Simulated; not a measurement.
All-electron atom: the cadmium ion Cd3+ in [Kr] 4d9.

All-electron calculation, scalar-relativistic Kohn-Sham, r2SCAN, spin-polarised, spherical densities, finite nucleus; open shells are filled with parallel spins first (spin-orbit coupling, left out, can overturn this in heavy ions); meta-GGA in the generalised Kohn-Sham scheme; Fermi nuclear charge, rms radius 4.6087 fm. Program: a radial shooting solver on a logarithmic mesh with Libxc functionals.

Energy parts (eV):
| part | energy |
|---|---|
| total | -152191.932 |
| kinetic | 158371.657 |
| electron-nucleus | -366374.734 |
| Hartree | 59996.881 |
| exchange-correlation | -4185.737 |

Orbitals (lengths in bohr, moments of r in powers of bohr; r(max) is where P^2 peaks; r(90%) holds 90 % of the orbital's charge):
| orbital | occ. | eigenvalue (eV) | <r^4> | r(max) | r(90%) |
|---|---|---|---|---|---|
| 1s up | 1 | -26612.29 | 4.073e-06 | 0.01968 | 0.0546 |
| 1s down | 1 | -26612.29 | 4.073e-06 | 0.01968 | 0.0546 |
| 2s up | 1 | -3996.397 | 0.0007176 | 0.1112 | 0.203 |
| 2s down | 1 | -3996.072 | 0.0007176 | 0.1112 | 0.203 |
| 2p up | 3 | -3586.708 | 0.0005160 | 0.08901 | 0.187 |
| 2p down | 3 | -3586.467 | 0.0005159 | 0.08900 | 0.187 |
| 3s up | 1 | -780.1260 | 0.03271 | 0.3233 | 0.526 |
| 3s down | 1 | -780.0514 | 0.03270 | 0.3234 | 0.526 |
| 3p up | 3 | -644.7086 | 0.03498 | 0.3168 | 0.536 |
| 3p down | 3 | -644.5976 | 0.03496 | 0.3168 | 0.536 |
| 3d up | 5 | -433.3136 | 0.03314 | 0.2663 | 0.528 |
| 3d down | 5 | -433.0710 | 0.03311 | 0.2664 | 0.528 |
| 4s up | 1 | -144.8910 | 1.138 | 0.7965 | 1.27 |
| 4s down | 1 | -143.8194 | 1.137 | 0.7959 | 1.27 |
| 4p up | 3 | -104.8167 | 1.676 | 0.8452 | 1.40 |
| 4p down | 3 | -103.7160 | 1.678 | 0.8446 | 1.41 |
| 4d up | 5 | -46.6788 | 4.959 | 0.9672 | 1.84 |
| 4d down | 4 | -45.6176 | 5.091 | 0.9676 | 1.85 |

The highest occupied level is 4d down at -45.618 eV. For comparison, the ionisation energy in NIST's Atomic Spectra Database is 51 eV (theoretical). In exact Kohn-Sham theory the highest level is minus the ionisation energy, but local and semilocal functionals leave it too shallow, through self-interaction and a potential that decays too fast; potentials with the right tail come closer. Summed over all electrons, <r^2> = 25.73 bohr^2, which gives a Langevin (diamagnetic) susceptibility term of -20.4 x 10^-6 cm^3/mol. Spin moment in Bohr magnetons: 1. The density falls to 0.001 e/bohr^3 at r = 3.01 bohr.

Time and hardware: the run behind this took 0.1 s of wall time on one thread (processor not recorded).
